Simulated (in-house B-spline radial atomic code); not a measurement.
Orbital energies and mean radii along the 68-electron series, configuration [Xe] 4f14. The effective charge is n√(-2ε), a non-relativistic measure. Computed with a radial B-spline atomic code at the basis-set limit: Dirac-Hartree-Fock, average of the configuration, finite nuclei.

| ion | Z | energy of 4d3/2 (Eh) | mean radius of 4d3/2 (bohr) | energy of 5p3/2 (Eh) | mean radius of 5p3/2 (bohr) | energy of 5p1/2 (Eh) | mean radius of 5p1/2 (bohr) | energy of 4f7/2 (Eh) | mean radius of 4f7/2 (bohr) | effective charge of 4d3/2 |
| --- | --- | --- | --- | --- | --- | --- | --- | --- | --- | --- |
| Yb2+ | 70 | -8.3031 | 0.55567 | -1.7039 | 1.4917 | -1.9417 | 1.3829 | -1.0061 | 0.75938 | 16.3 |
| Lu3+ | 71 | -9.3497 | 0.5427 | -2.304 | 1.4129 | -2.5779 | 1.3145 | -1.7615 | 0.70352 | 17.297 |
| Hf4+ | 72 | -10.508 | 0.52991 | -2.9671 | 1.342 | -3.2825 | 1.2516 | -2.6187 | 0.66065 | 18.337 |
| Ta5+ | 73 | -11.765 | 0.51742 | -3.687 | 1.2788 | -4.0489 | 1.1945 | -3.5671 | 0.62545 | 19.403 |
| W6+ | 74 | -13.113 | 0.50528 | -4.4603 | 1.2223 | -4.8736 | 1.1428 | -4.6006 | 0.5955 | 20.484 |
| Re7+ | 75 | -14.546 | 0.49352 | -5.2849 | 1.1713 | -5.7546 | 1.0957 | -5.7149 | 0.56941 | 21.575 |
| Os8+ | 76 | -16.061 | 0.48216 | -6.1591 | 1.1252 | -6.6904 | 1.0527 | -6.9068 | 0.5463 | 22.671 |
| Ir9+ | 77 | -17.655 | 0.47121 | -7.0819 | 1.0831 | -7.6801 | 1.0133 | -8.1738 | 0.52559 | 23.769 |
| Pt10+ | 78 | -19.327 | 0.46065 | -8.0523 | 1.0445 | -8.723 | 0.97689 | -9.514 | 0.50683 | 24.869 |
| Au11+ | 79 | -21.074 | 0.45048 | -9.0696 | 1.0089 | -9.8186 | 0.94321 | -10.926 | 0.48971 | 25.968 |
| Hg12+ | 80 | -22.895 | 0.44069 | -10.133 | 0.97604 | -10.967 | 0.91192 | -12.408 | 0.47399 | 27.067 |
| Tl13+ | 81 | -24.79 | 0.43127 | -11.243 | 0.94549 | -12.167 | 0.88273 | -13.959 | 0.45947 | 28.165 |
| Pb14+ | 82 | -26.757 | 0.4222 | -12.398 | 0.91702 | -13.42 | 0.85542 | -15.579 | 0.44599 | 29.261 |
| Bi15+ | 83 | -28.795 | 0.41346 | -13.599 | 0.89039 | -14.725 | 0.8298 | -17.267 | 0.43343 | 30.355 |
| Po16+ | 84 | -30.905 | 0.40505 | -14.844 | 0.86542 | -16.082 | 0.80569 | -19.021 | 0.42169 | 31.448 |
| At17+ | 85 | -33.086 | 0.39694 | -16.134 | 0.84195 | -17.493 | 0.78296 | -20.841 | 0.41067 | 32.538 |
| Rn18+ | 86 | -35.337 | 0.38912 | -17.469 | 0.81982 | -18.956 | 0.76146 | -22.728 | 0.4003 | 33.627 |

**Question.** How does the screening of 4d3/2 change?

**Answer.** Z less the effective charge goes from 53.70 at Z = 70 to 52.37 at Z = 86; as the effective charge is taken from the energy by the non-relativistic formula, relativistic binding enters this too.

Cost: 17 timed runs behind this took 0.96 to 2.2 s of wall time each (median 1.5 s), on one thread (processor not recorded).
